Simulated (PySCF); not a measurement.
H$_{4}$Cl$_{2}$Ga$_{2}$, singlet, geometry from GFN2-xTB (such geometries of metal compounds can be far from the true shape).

Here is a job for PySCF.
```python
from pyscf import gto, scf, dft

mol = gto.Mole()
mol.atom = '''
    Ga    1.628237   -0.000363   -0.006191
    Ga   -1.628237    0.000363    0.006191
    Cl    0.000328    1.601139   -0.007613
    H     2.365932    0.005961    1.355744
    H     2.355551   -0.007014   -1.373697
    Cl   -0.000328   -1.601139    0.007613
    H    -2.355551    0.007014    1.373697
    H    -2.365932   -0.005961   -1.355744
'''
mol.basis = 'sto-3g'
mol.charge = 0
mol.spin = 0
mol.verbose = 5
mol.build()

mf = dft.RKS(mol)
mf.xc = 'blyp'
mf = mf.density_fit(auxbasis='def2-universal-jkfit')
mf.kernel()
```

Question: Estimate the nuclear repulsion energy that DF-BLYP/STO-3G in PySCF returns for this input.

Answer: 773.8936 Eh

Question: What HOMO energy does DF-BLYP/STO-3G give?

Answer: -0.17 eV

Question: What dipole moment does DF-BLYP/STO-3G give?

Answer: 0.00 D

Question: What Mulliken (on the basis functions themselves) charges in atom order does DF-BLYP/STO-3G give?

Answer: Ga1 0.21, Ga2 0.21, Cl3 -0.15, H4 -0.03, H5 -0.03, Cl6 -0.15, H7 -0.03, H8 -0.03

Question: Roughly what does it cost on one core?

Answer: roughly 24 core-seconds.
